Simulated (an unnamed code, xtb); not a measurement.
One start, two levels: [SnI3]+ (intended: SMILES [I][Sn+]([I])[I]), all coordinates scaled by 0.88.

```xyz
4

Sn    -0.0002     0.0008     0.0010
I      0.0819     1.1296    -2.0991
I      1.6529     0.4475     1.6616
I     -1.7345    -1.5780     0.4367
```
Charge +1, spin multiplicity 1.

With GFN2-xTB in xtb the first stationary point (minimum) lies 58.8 kcal/mol below the start; the intended bonds are there; point group D3h.

**Question.** What does PBE0/def2-TZVP with def2 ECPs, restricted in the unnamed code give from the same start?

**Answer.** The same connectivity: the first stationary point (minimum) lies 25.0 kcal/mol below the start; the intended bonds are there; point group D3h.
Bonds (Å): Sn1–I2 2.592, Sn1–I3 2.592, Sn1–I4 2.592; angles (°): I2–Sn1–I3 120.0, I2–Sn1–I4 120.0, I3–Sn1–I4 120.0.  Bonds are judged by distance (1.2 times the sum of covalent radii, 1.32 for bridging hydrogen, 1.5 where pieces are held stiffly; atoms across a flat four-ring of two O, N, S or halogen bridges, and doubly bridged s-block atoms, are not joined).
